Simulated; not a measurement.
`[CH3][GeH]([F])[NH]C(C)(C)C` and `CC(C)(C)[NH][Sn]([Cl])([Cl])[Cl]` differ in one atom or group.

PBE0-D4/def2-TZVP geometries, multiplicity 1. Each molecule was computed in one conformer, which needn't be the lowest.

Elements past krypton have def2 core potentials. Scalar relativity is left out up to krypton.

```csv
property,`[CH3][GeH]([F])[NH]C(C)(C)C`
HOMO energy (B3LYP/def2-TZVPP) / eV,-6.71
HOMO–LUMO gap (PBE/def2-TZVPP) / eV,5.52
HOMO–LUMO gap (ωB97M-V/def2-TZVPP) / eV,11.54
LUMO energy (B3LYP/def2-TZVPP) / eV,0.48
size of the dipole moment (ωB97M-V/def2-TZVPP) / D,2.06
size of the dipole moment (B3LYP/def2-TZVPP) / D,2.08
```

Problem. Give the same properties after the change, and the shifts. (Best estimate.)

Solution. The calculation gave: 
```csv
property,`CC(C)(C)[NH][Sn]([Cl])([Cl])[Cl]`,shift
HOMO energy (B3LYP/def2-TZVPP) / eV,-7.37,-0.66
HOMO–LUMO gap (PBE/def2-TZVPP) / eV,3.12,-2.40
HOMO–LUMO gap (ωB97M-V/def2-TZVPP) / eV,9.73,-1.81
LUMO energy (B3LYP/def2-TZVPP) / eV,-2.51,-2.99
size of the dipole moment (ωB97M-V/def2-TZVPP) / D,3.42,1.36
size of the dipole moment (B3LYP/def2-TZVPP) / D,3.54,1.46
```

With PBE0 the HOMO falls by 0.66 eV and the LUMO falls by 3.01 eV, so the gap narrows by about 2.35 eV. PBE moves the HOMO by -0.68 eV and ωB97M-V by -0.60 eV. Dipoles are sizes alone; their direction can turn.

B3LYP here is the variant with VWN-RPA as its local correlation; programs differ in this.

Positive LUMOs are unbound, so they and the gaps depend on the basis.

Wall-clock times of runs on species here (19 to 22 atoms): PBE0-D4/def2-TZVPP single point (2 runs), 2.3 to 2.5 s each; B97M-V/def2-TZVPP single point (2 runs), 3.3 to 4.3 s each; wB97M-V/def2-TZVPP single point (2 runs), 6 to 13 s each; PBE0-D4/def2-TZVP relaxation (2 runs), 15 to 20 s each. They ran on one NVIDIA H100 GPU, with 6 threads (processor not recorded). Some GPUs were shared, so the times are rough. The program was a development build.
